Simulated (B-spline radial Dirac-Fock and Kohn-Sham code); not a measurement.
# X-ray scattering factor of Ni⁺

System: nickel as Ni⁺ in the configuration [Ar] 3d8 4s1 (an excited configuration).

Input file task.json (cfg lists n, l and occupation; rrms is the nuclear radius in fm):

```json
{"items": [{
  "Z": 28,
  "q": 1,
  "cfg": [[1, 0, 2], [2, 0, 2], [2, 1, 6], [3, 0, 2], [3, 1, 6], [3, 2, 8], [4, 0, 1]],
  "A": 58,
  "rrms": 3.7757,
  "do": ["scatter"],
  "s": [0.0, 0.05, 0.1, 0.15, 0.2, 0.25, 0.3, 0.35, 0.4, 0.45, 0.5, 0.6, 0.7, 0.8, 0.9, 1.0, 1.1, 1.2, 1.4, 1.6, 1.8, 2.0, 2.5, 3.0, 3.5, 4.0, 5.0, 6.0],
  "pz": [0, 0.1, 0.2, 0.3, 0.4, 0.5, 0.6, 0.8, 1.0, 1.2, 1.4, 1.6, 1.8, 2.0, 2.5, 3.0, 4.0, 5.0, 7.0, 10.0, 15.0, 20.0, 30.0, 40.0, 60.0, 100.0],
  "hv_scatter": [1000, 5000, 17479.3, 20000, 30000, 100000, 200000, 500000]
}]}
```

Command: `python xray_run.py task.json out`

The computed values come from an atomic code on a B-spline grid: Dirac-Fock densities. f₀ is the Fourier transform of the spherical electron density, S the Waller-Hartree incoherent function, and s = sin θ/λ.

| s (Å⁻¹) | f₀ | S |
| --- | --- | --- |
| 0 | 27.000 | 0.000 |
| 0.05 | 26.574 | 0.580 |
| 0.1 | 25.441 | 1.890 |
| 0.15 | 23.898 | 3.335 |
| 0.2 | 22.191 | 4.750 |
| 0.25 | 20.452 | 6.138 |
| 0.3 | 18.746 | 7.474 |
| 0.35 | 17.116 | 8.729 |
| 0.4 | 15.593 | 9.894 |
| 0.45 | 14.202 | 10.974 |
| 0.5 | 12.955 | 11.977 |
| 0.6 | 10.903 | 13.775 |
| 0.7 | 9.386 | 15.308 |
| 0.8 | 8.297 | 16.590 |
| 0.9 | 7.518 | 17.649 |
| 1 | 6.944 | 18.525 |
| 1.1 | 6.496 | 19.262 |
| 1.2 | 6.119 | 19.895 |
| 1.4 | 5.451 | 20.953 |
| 1.6 | 4.818 | 21.825 |
| 1.8 | 4.209 | 22.558 |
| 2 | 3.645 | 23.170 |
| 2.5 | 2.542 | 24.268 |
| 3 | 1.878 | 24.937 |
| 3.5 | 1.512 | 25.372 |
| 4 | 1.306 | 25.689 |
| 5 | 1.069 | 26.144 |
| 6 | 0.892 | 26.454 |

f₀ starts at the number of electrons, 27, and has fallen to half at s ≈ 0.48 Å⁻¹. The sum of ⟨r²⟩ over the electrons is 23.88 bohr².
